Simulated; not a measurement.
A set of 12 reactions (ligand exchange), with CCSD(T)/CBS values in kJ/mol:

```
                                                                       reaction      ΔE
                   `B[SiH2][B](O)[AlH2]` + `CCO` → `B[SiH2]OCC` + `O[BH][AlH2]`  -103.7
                                `F[BH][AlH][F]` + `CCO` → `CCOBF` + `[F][AlH2]`  -199.1
`[CH3][Al]([CH3])[NH2]` + `O=C/C=C\O` → `[CH3][Al-]1([CH3])[O]C=CC=[O+]1` + NH₃  -161.7
         `O[SiH2][SiH](S)Cl` + `[OH][GaH2]` → `S[SiH](Cl)[O][GaH2]` + `O[SiH3]`  -132.1
   `[CH3][Sb]([SiH3])[SH]` + `NC(O)(F)F` → `NC(F)(F)O[SiH3]` + `[CH3][SbH][SH]`   -46.3
                    `FC[SiH3]` + `CO[Si](O)(O)O` → `CO[Si](O)(O)O[SiH3]` + `CF`  -134.7
                `OC(O)(F)N[SiH3]` + `N[SiH2]F` → `F[SiH2]N[SiH3]` + `NC(O)(O)F`   -10.7
                      `O[SiH2]O[SiH](O)O` + `OCF` → `O[SiH2]OCF` + `O[SiH](O)O`    27.8
                                             `ClBB[SeH]` + H₂S → `SBBCl` + H₂Se    -1.1
                              `N#[C][InH2]` + `CCNC` → `CC[N](C)[InH2]` + `C#N`    22.6
                      `S=C=[N][GeH3]` + `[SiH3]S` → `[SiH3][S][GeH3]` + `N=C=S`    -1.2
                  `[Cl][GeH3]` + `[CH3][AlH][SH]` → `[CH3][AlH][S][GeH3]` + HCl    18.4
```

Calculated with an electronic-structure code (gas phase, PBE0-D4/def2-TZVP geometries, no zero-point term in ΔE). CCSD(T)/CBS adds triple-zeta CCSD(T) − MP2 to the extrapolated MP2 energy (def2 sets, frozen cores). This one scheme is used for every species. Functionals use def2-TZVPP. def2 core potentials past Kr. For Ga, Ge, In, Sb, Se outer-core shells are correlated without core-valence functions, which leaves a few kJ/mol of doubt a bond. Scalar relativity is left out up to krypton. One conformer a species, not always the lowest.

(1) Give the mean, mean absolute and largest difference (level minus CCSD(T)/CBS, kJ/mol) for: PBE-D4, PBE0-D4, ωB97X-V, ωB97M-V, PBE, r2SCAN, PBE0, MP2/def2-TZVPP, SCS-MP2/def2-TZVPP, CCSD(T)/def2-TZVPP, HF/def2-QZVPP, MP2/def2-QZVPP, MP2/CBS(def2), CCSD/CBS(def2). (An estimate is asked.)

The largest T1 diagnostic in the set is 0.020, for `B[SiH2][B](O)[AlH2]` (customary mark 0.02).

CCSD(T)/CBS is a level of theory with its own doubt, and the functionals carry their triple-zeta basis error, so these figures describe this set and don't rank the functionals.

Answers

(1) The program gave:
```csv
level,mean,mean absolute,largest
PBE-D4,10.2,13.4,47.8
PBE0-D4,6.4,8.4,27.7
ωB97X-V,1.0,4.6,16.4
ωB97M-V,0.3,4.2,15.5
PBE,11.8,15.2,45.8
r2SCAN,3.3,6.5,27.4
PBE0,7.9,10.1,25.9
MP2/def2-TZVPP,-2.4,4.1,-10.5
SCS-MP2/def2-TZVPP,-3.2,7.2,-21.5
CCSD(T)/def2-TZVPP,-0.1,2.3,8.0
HF/def2-QZVPP,-7.7,23.6,-58.4
MP2/def2-QZVPP,-2.6,3.5,-10.6
MP2/CBS(def2),-2.4,3.4,-9.7
CCSD/CBS(def2),-0.9,3.2,-10.6
```

Wall-clock times of runs on species here (2 to 17 atoms): PBE-D4/def2-TZVPP single point (47 runs), 0.2 to 16 s each on 2 to 8 threads, plus one NVIDIA H100 GPU for 3 of the runs; wB97X-V/def2-TZVPP single point (47 runs), 0.45 to 14 s each on 2 to 8 threads, plus one NVIDIA H100 GPU for 3 of the runs; MP2/def2-QZVPP single point (35 runs), 3.4 to 35 s each on 2 to 8 threads, plus one NVIDIA H100 GPU for 3 of the runs; PBE0-D4/def2-TZVP vibrational analysis (38 runs), 1.5 s to 3.8 min each on 2 to 8 threads, plus one NVIDIA H100 GPU for one of the runs. They ran on various AMD EPYC, Arm Neoverse and Intel Xeon processors (where recorded). Some hosts and some GPUs were shared with other jobs. The program was a development build.
